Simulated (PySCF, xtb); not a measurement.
CH11N3Si2, SMILES N[Si@@H](CN)[SiH2]N. The values are those of a single conformer.

Harmonic wavenumbers (cm⁻¹) from GFN2-xTB (xtb) at its own minimum, in rising order: 28, 44, 90, 128, 175, 181, 203, 248, 259, 294, 433, 458, 489, 551, 594, 616, 657, 686, 699, 766, 810, 829, 852, 868, 890, 950, 1074, 1097, 1251, 1332, 1492, 1516, 1530, 1580, 2108, 2172, 2185, 2796, 2965, 3365, 3404, 3457, 3463, 3496, 3500.

**Question.** What does PBE-D3(BJ)/def2-SVP in PySCF 2.14.0 give at its own minimum? (The exact figures need the calculation; the answer reports its results.)

**Answer.** 47, 72, 101, 149, 155, 191, 238, 285, 301, 374, 399, 427, 493, 512, 626, 661, 680, 695, 743, 781, 797, 818, 861, 892, 908, 951, 1045, 1066, 1215, 1284, 1408, 1472, 1485, 1576, 2076, 2131, 2152, 2853, 2981, 3391, 3452, 3470, 3472, 3552, 3577. Paired by order, the mean absolute difference is 31 cm⁻¹ and the zero-point energies are 80.9 and 81.2 kcal/mol.
